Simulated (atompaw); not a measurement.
# Scattering properties, PAW (atompaw) potential for Fe

atompaw 4.2.0.5 input, output lines left out:

```
Fe 26
LDA-PW scalarrelativistic loggrid 1500 logderivrange -3 5 201
4 4 3 0 0 0
4 1 0
3 2 6
0 0 0
c
c
c
v
c
c
v
v
2
3.00 2.20 2.55 2.75
y
1.2
n
y
3.05
n
y
3.45
n
custom rrkj gramschmidtortho besselshape
3 0.5 ultrasoft
2.15
2.15
3.00
3.00
0.95
0.95
```

The phase is arctan(r·u′/u) with u = r·R(r), unwrapped; energies in Ry, scanned from -3 to 5 Ry. A pole is an energy at which the radial function vanishes at the test radius. The pseudo phase is shifted by a multiple of π to meet the all-electron one at the reference energy, and phase errors are pseudo minus all-electron; the curves can meet again beyond the range given. Levels narrower than the energy grid can be missing from the lists of poles.

For each channel, where are the poles, and over which energies does the pseudopotential scatter like the atom?

```tsv
channel	radius (bohr)	reference energy (Ry)	poles, all-electron	poles, pseudo	unbroken range about the reference energy with phases within 0.05 rad	phase error 1 Ry above the reference energy (rad)
s	3.02	-0.40	0.59	0.59	below 3.0	-0.000
p	3.02	-0.11	1.39	1.38	below 3.8	-0.001
d	3.02	-0.57	-0.51, 2.85	-0.51, 2.85	the whole range	-0.006
```

Phases in the s channel:

```tsv
E (Ry)	all-electron	pseudo
-3.00	1.352	1.352
-2.76	1.339	1.339
-2.52	1.324	1.324
-2.28	1.305	1.305
-2.04	1.280	1.280
-1.80	1.248	1.248
-1.56	1.203	1.203
-1.32	1.134	1.134
-1.08	1.016	1.016
-0.84	0.770	0.769
-0.60	0.144	0.144
-0.36	-0.780	-0.780
-0.12	-1.221	-1.221
0.12	-1.407	-1.407
0.36	-1.508	-1.508
0.60	-1.574	-1.574
0.84	-1.624	-1.624
1.08	-1.668	-1.668
1.32	-1.709	-1.709
1.56	-1.752	-1.752
1.80	-1.803	-1.803
2.04	-1.869	-1.869
2.28	-1.962	-1.964
2.52	-2.115	-2.120
2.76	-2.405	-2.423
3.00	-2.988	-3.038
3.24	-3.701	-3.758
3.48	-4.112	-4.152
3.72	-4.315	-4.345
3.96	-4.428	-4.454
4.20	-4.499	-4.525
4.44	-4.549	-4.576
4.68	-4.586	-4.616
4.92	-4.615	-4.651
```

Cost: the atompaw run behind this took 7.8 s of wall time on one thread (processor not recorded).
